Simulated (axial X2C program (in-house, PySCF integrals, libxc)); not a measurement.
## Low determinants of FlS at the PBE0 level, spin-free

Calculated with an in-house relativistic program for diatomic molecules. Spin-free means the one-electron spin-free X2C Hamiltonian. Basis: Fl dyall-cv3z [14s16p11d8f1g], S dyall-av3z [9s8p3d2f] (cores contracted in-house); Gaussian nuclei, density fitting, unrestricted open shells. Masses: Fl 289 u (mass number), S 31.972 u.

Search at 2.370 Å (vertical energies from the lowest determinant):

```
ΔE (eV)           state  electrons beyond evenly filled partner blocks  electrons in σ, π, δ, φ
   0.00  M_S = 0, Λ = 0                                   closed shell               46 52 24 8
   2.41  M_S = 1, Λ = 0                              π+α, π+β, 2 × π-α               46 52 24 8
   2.41  M_S = 1, Λ = 2                              2 × π+α, π+β, π-α               46 52 24 8
   2.54  M_S = 0, Λ = 2                              π+α, 2 × π+β, π-α               46 52 24 8
   2.73  M_S = 1, Λ = 1                                        σα, π+α               45 53 24 8
   2.85  M_S = 0, Λ = 1                                        σα, π+β               45 53 24 8
   5.66  M_S = 2, Λ = 0                               2 × π+α, 2 × π-α               46 52 24 8
```

Lowest determinant, M_S = 0, Λ = 0 (closed shell): Re = 2.391 Å, ωe = 414.2 cm⁻¹.

The determinant in row 2 of the search, M_S = 1, Λ = 0 (beyond evenly filled blocks: π+α, π+β, 2 × π-α), was followed along the bond at PBE0; measured from the minimum of the lowest determinant it gives:

Te = 1.880 eV (15160 cm⁻¹), Re = 2.671 Å, ωe = 276.2 cm⁻¹.

(1) Compare the bond of the determinant in row 2 with that of the lowest one.

The search compares states at one distance, so a state with another bond length can lie lower; it is not exhaustive and yields mostly the lowest determinant of each block pattern, so other components and higher states of one pattern are missing. These are energies of single determinants, not of spin-adapted states; PBE0 term energies can be off by some tenths of an eV, and the functional has no current term. Spin–orbit coupling is large for these atoms, so the spin-free order is a model.

Results:

(1) At PBE0 its Re is 0.280 Å longer and its force constant, which goes as ωe², is 0.44 times that of the lowest determinant. T0 ≈ Te + Δωe/2 = 15160 + (-69) = 15091 cm⁻¹.

Run times: 3 timed runs behind this (inputs of 2 atoms) took 6.3 to 35 s of wall time each, on one thread of Arm Neoverse V2. The hosts were shared, so the times are rough.
